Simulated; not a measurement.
A set of 12 reactions (ligand exchange), with CCSD(T)/CBS values in kJ/mol:

```
                                                                    reaction      ΔE
                    `C[SiH](F)P` + `CCN[SiH3]` → `CCN([SiH3])P` + `C[SiH2]F`    31.0
       `O[SiH2][AlH][SiH3]` + `[SiH3]S` → `[SiH3][AlH][S][SiH3]` + `O[SiH3]`  -141.1
                    `O[SiH2][S][GeH3]` + `FBS` → `O[SiH2]SBF` + `[SH][GeH3]`     9.6
                             `SS[SiH2]Cl` + `N=CO` → `O/C=N/[SiH2]Cl` + `SS`    -0.7
        `O[SiH2][CH2][GeH2][OH]` + `C[SeH]` → `C[Se][GeH2][OH]` + `C[SiH2]O`   -49.5
           `F[BH][GaH][F]` + `N[CH2][SnH3]` → `FBN[CH2][SnH3]` + `[F][GaH2]`  -167.9
                `O=CO[SiH2][SiH3]` + `B[SeH]` → `B[Se][SiH2][SiH3]` + `O=CO`    16.6
       `C/C([SiH3])=N\[SiH3]` + `OC1=CC1` → `[SiH3]OC1=CC1` + `CC(=N)[SiH3]`   -58.6
                          `BNCC=C` + `C[NH][ZnH]` → `B[N](C)[ZnH]` + `C=CCN`    -0.5
`O=C1C[SiH]1[SiH2]O` + `N[SiH](O)Cl` → `O[SiH2]N[SiH](O)Cl` + `O=C1C[SiH2]1`   -67.8
                 `CB(F)[SiH2][AlH2]` + `SBS` → `[AlH2][S]BS` + `CB(F)[SiH3]`   -91.9
                              `OB(Cl)O[SiH3]` + HBr → `[SiH3]OB(Cl)Br` + H₂O    51.7
```

Calculated with an electronic-structure code (gas phase, PBE0-D4/def2-TZVP geometries, no zero-point term in ΔE). CCSD(T)/CBS is the MP2 limit (def2-TZVPP, def2-QZVPP) plus CCSD(T) − MP2 in def2-TZVPP, frozen cores. This one scheme is used for every species. Double bonds are as drawn, so ΔE can hold a change between cis and trans. Functionals use def2-TZVPP. B3LYP here is the variant with VWN-RPA as its local correlation; programs differ in this. def2 core potentials past Kr. For Br, Ga, Ge, Se, Sn outer-core shells are correlated without core-valence functions, which leaves a few kJ/mol of doubt a bond. Scalar relativity is left out up to krypton. Each species was taken in one conformer, which may not be the lowest.

**Question.** Give the mean, mean absolute and largest difference (level minus CCSD(T)/CBS, kJ/mol) for: B3LYP-D4, ωB97X-V, ωB97M-V, r2SCAN, PBE0, B3LYP, HF/def2-TZVPP, SCS-MP2/def2-TZVPP, CCSD/def2-TZVPP, CCSD(T)/def2-TZVPP, HF/def2-QZVPP, MP2/def2-QZVPP, MP2/CBS(def2), CCSD/CBS(def2). (An estimate is asked.)

**Answer.** The program gave:
```tsv
level	mean	mean absolute	largest
B3LYP-D4	1.3	3.9	9.2
ωB97X-V	1.8	2.9	9.4
ωB97M-V	-0.1	2.9	9.1
r2SCAN	2.3	5.2	10.8
PBE0	4.8	7.8	15.9
B3LYP	3.4	7.3	15.9
HF/def2-TZVPP	-2.1	9.1	27.2
SCS-MP2/def2-TZVPP	-3.1	4.6	-8.7
CCSD/def2-TZVPP	0.5	3.6	10.3
CCSD(T)/def2-TZVPP	0.3	2.7	6.6
HF/def2-QZVPP	-2.3	9.8	27.5
MP2/def2-QZVPP	-4.3	4.4	-12.5
MP2/CBS(def2)	-4.3	5.1	-13.6
CCSD/CBS(def2)	0.2	1.4	3.7
```

The largest T1 diagnostic in the set is 0.017, for `O=C1C[SiH2]1` (customary mark 0.02).

CCSD(T)/CBS is a level of theory with its own doubt, and the functionals carry their triple-zeta basis error, so these figures describe this set and don't rank the functionals.

Wall times of runs on species here (2 to 15 atoms): PBE0-D4/def2-TZVPP single point (48 runs), 0.2 to 14 s each on 2 to 4 threads, plus one NVIDIA H100 GPU for 3 of the runs; wB97X-V/def2-TZVPP single point (48 runs), 0.5 to 18 s each on 2 to 4 threads, plus one NVIDIA H100 GPU for 3 of the runs; wB97M-V/def2-TZVPP single point (48 runs), 0.55 to 25 s each on 2 to 4 threads, plus one NVIDIA H100 GPU for 3 of the runs; MP2/def2-QZVPP single point (37 runs), 4 to 56 s each on 2 to 4 threads, plus one NVIDIA H100 GPU for 3 of the runs; PBE0-D4/def2-TZVP relaxation (48 runs), 0.8 s to 3.8 min each on 2 to 4 threads, plus one NVIDIA H100 GPU for 3 of the runs; PBE0-D4/def2-TZVP vibrational analysis (35 runs), 0.8 s to 5 min each on 2 to 4 threads. They ran on various AMD EPYC, Arm Neoverse and Intel Xeon processors (where recorded). Some hosts and some GPUs were shared, and the program was a development build.
